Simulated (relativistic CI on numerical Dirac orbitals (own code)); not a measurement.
**Inner-shell lines of Og CIV**

Method of calculation: Dirac-Coulomb-Breit CI, separate exchange-only KLI orbitals for each configuration, model QED (radiative potential, 1s self-energy scaled to tabulated hydrogen-like ionisation energies up to Z = 110 and extrapolated), valence Slater integrals scaled by 0.85 (own radial code, finite nucleus).

Configuration list (outside the closed core 1s2 2s2): 2p6 3s2 3p3, 2p5 3s2 3p3 3d, 2p5 3s2 3p3 4s, 2p5 3s2 3p3 4d, 2p6 3s 3p4, 2p5 3s 3p4 4s. Levels of other configurations are missing.

The table holds the strongest lines. The upper levels have an inner-shell vacancy. Auger decay, open to those above the ionisation limit, is not computed, and radiative decays to configurations outside the model are missing too. Absolute energies can be off by a few tenths of a per cent, and at this charge the scaling can make term splittings too narrow, so close lines can change order. LS names give the leading component, which can be well under half, for lower levels too. Brackets number the levels in order of energy.

| λ (Å) | Upper | Lower | A (s⁻¹) | gA (s⁻¹) |
| --- | --- | --- | --- | --- |
| 0.499427 | 2p5 3s2 3p3 3d 2D_5/2 [35] | 2p6 3s2 3p3 2P°_3/2 [1] | 6.97e+15 | 4.18e+16 |
| 0.499195 | 2p5 3s2 3p3 3d 2F_7/2 [92] | 2p6 3s2 3p3 2D°_5/2 [3] | 4.79e+15 | 3.83e+16 |
| 0.499079 | 2p5 3s2 3p3 3d 4P_5/2 [90] | 2p6 3s2 3p3 4S°_3/2 [2] | 8.92e+15 | 5.35e+16 |
| 0.498844 | 2p5 3s2 3p3 3d 2D_5/2 [37] | 2p6 3s2 3p3 2P°_3/2 [1] | 9.04e+15 | 5.43e+16 |
| 0.498758 | 2p5 3s2 3p3 3d 2P_3/2 [38] | 2p6 3s2 3p3 2P°_3/2 [1] | 1.67e+16 | 6.69e+16 |
| 0.49853 | 2p5 3s2 3p3 3d 2F_7/2 [103] | 2p6 3s2 3p3 2D°_5/2 [3] | 5.18e+15 | 4.14e+16 |
| 0.498384 | 2p5 3s2 3p3 3d 2D_5/2 [172] | 2p6 3s2 3p3 2P°_3/2 [8] | 1.11e+16 | 6.66e+16 |
| 0.498325 | 2p5 3s2 3p3 3d 2D_3/2 [113] | 2p6 3s2 3p3 2P°_1/2 [4] | 1.57e+16 | 6.29e+16 |
| 0.498263 | 2p5 3s2 3p3 3d 2D_5/2 [107] | 2p6 3s2 3p3 2D°_5/2 [3] | 1.34e+16 | 8.04e+16 |
| 0.49821 | 2p5 3s2 3p3 3d 4P_3/2 [104] | 2p6 3s2 3p3 4S°_3/2 [2] | 1.31e+16 | 5.26e+16 |
| 0.498192 | 2p5 3s2 3p3 3d 2P_3/2 [108] | 2p6 3s2 3p3 2D°_5/2 [3] | 1.35e+16 | 5.38e+16 |
| 0.497882 | 2p5 3s2 3p3 3d 2P_3/2 [174] | 2p6 3s2 3p3 2P°_3/2 [8] | 1.56e+16 | 6.24e+16 |
| 0.497402 | 2p5 3s2 3p3 3d 2F_7/2 [115] | 2p6 3s2 3p3 2D°_5/2 [3] | 4.94e+15 | 3.95e+16 |
| 0.318359 | 2p5 3s2 3p3 3d 2D_3/2 [331] | 2p6 3s2 3p3 2P°_3/2 [1] | 1.09e+16 | 4.37e+16 |
| 0.318293 | 2p5 3s2 3p3 3d 2D_5/2 [332] | 2p6 3s2 3p3 2P°_3/2 [1] | 1.25e+16 | 7.49e+16 |
| 0.318242 | 2p5 3s2 3p3 3d 2F_7/2 [382] | 2p6 3s2 3p3 2D°_5/2 [3] | 9.94e+15 | 7.95e+16 |
| 0.318186 | 2p5 3s2 3p3 3d 2D_3/2 [380] | 2p6 3s2 3p3 4S°_3/2 [2] | 9.60e+15 | 3.84e+16 |
| 0.317989 | 2p5 3s2 3p3 3d 2D_5/2 [384] | 2p6 3s2 3p3 2D°_5/2 [3] | 6.90e+15 | 4.14e+16 |
| 0.31767 | 2p5 3s2 3p3 3d 2D_5/2 [431] | 2p6 3s2 3p3 2P°_3/2 [8] | 1.32e+16 | 7.90e+16 |
| 0.317624 | 2p5 3s2 3p3 3d 2D_3/2 [432] | 2p6 3s2 3p3 2P°_3/2 [8] | 1.24e+16 | 4.94e+16 |

The calculation behind this took 2.3 s (wall time) on one thread (processor not recorded).
